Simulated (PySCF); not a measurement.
An unknown is described by computed data only.

Elements present: C, H, P and Si. Monoisotopic mass: 158.0681 u.

| Quantity | Value |
| --- | --- |
| Rotational structure | rotational constants A, B, C: 1.499, 0.721, 0.616 GHz [GFN2-xTB] |
| NMR, other nuclei | isotropic shieldings of nuclei other than C and H, by class: 341 (1 Si), 481 (1 P) ppm [GIAO PBE0/pcSseg-1] |
| Dipole | 1.67 D [PBE0/pcSseg-1] |
| 1H NMR | chemical shifts (computed TMS as zero) by class: 2.14 (3 H), 1.19 (3 H), 0.18 (9 H) ppm [GIAO PBE0/pcSseg-1] |
| 13C NMR | chemical shifts (computed TMS as zero) by class: 108.3 (1 C), 82.9 (1 C), 9.0 (1 C), 6.4 (1 C), -2.0 (3 C) ppm [GIAO PBE0/pcSseg-1] |

Gas-phase values; electronic properties from PySCF, density fitting. Levels stand in brackets. Geometry: GFN2-xTB; no solvent, vibrations or thermal averaging. Each NMR value is the plain mean over a class of atoms that symmetry, rotation or inversion makes alike.

Q: Which formula fits the mass and the elements?

A: C7H15PSi (calculated 158.0681). No other formula that holds each of these elements comes within 0.0003 u with a fitting electron parity and a possible valence count.

Q: What is the compound? Reason from the data.

A: Numbering: `[CH3:1][C:2]#[C:3][P:4]([CH3:5])[Si:6]([CH3:7])([CH3:8])[CH3:9]`. 7 carbons fall into 5 classes; from least to most shielded: alkyne carbon [C2] (108.3 ppm), alkyne carbon [C3] (82.9 ppm), sp3 carbon bound to phosphorus [C5] (9.0 ppm), propargylic carbon [C1] (6.4 ppm), Si-methyl carbon [C7/C8/C9] (-2.0 ppm, 3 C, up to 3.0 ppm apart in this geometry). Hydrogen classes from least to most shielded: 3 H on a propargylic carbon, C1 (2.14 ppm), 3 H on an sp3 carbon bound to phosphorus, C5 (1.19 ppm, a mean of values up to 0.8 ppm apart in this geometry), 9 H on 3 Si-methyl carbons, C7/C8/C9 (0.18 ppm, a mean of values up to 0.5 ppm apart in this geometry). The other shieldings belong to: 341 ppm, four-coordinate silicon [Si6]; 481 ppm, three-coordinate phosphorus [P4]. The optimised geometry has point group C1 and is an asymmetric top. Structure: `CC#CP(C)[Si](C)(C)C`. Computed isomers that give other values at the same levels: `CC1=CP([SiH](C)C)CC1` (13C chemical shifts (computed TMS as zero) by class: 158.7 (1 C), 125.9 (1 C), 42.8 (1 C), 24.0 (1 C), 22.7 (1 C), -3.1 (2 C) ppm); `CC#C[C@@H](CC)[Si@H](C)P` (13C chemical shifts (computed TMS as zero) by class: 86.3 (1 C), 85.5 (1 C), 29.4 (1 C), 22.4 (1 C), 17.1 (1 C), 4.9 (1 C), 0.2 (1 C) ppm); `CC#C[C@@H](CC)[Si@@H](C)P` (13C chemical shifts (computed TMS as zero) by class: 86.9 (1 C), 85.3 (1 C), 27.0 (1 C), 22.4 (1 C), 16.5 (1 C), 4.9 (1 C), -2.8 (1 C) ppm). The assignments are read from this structure; whether some other isomer fits the data as well wasn't checked.

The values belong to the conformer `[CH3:1][C:2]#[C:3][P:4]([CH3:5])[Si:6]([CH3:7])([CH3:8])[CH3:9]`: C3–P4–Si6–C7 70°.

Cost: 4 timed runs behind this (PBE0/pcSseg-1 NMR shielding; inputs of 24 atoms) needed 58 s to 2.3 min of wall time each, on one thread of various Arm Neoverse and Intel Xeon processors (where recorded). Some hosts were shared, so the times are rough.
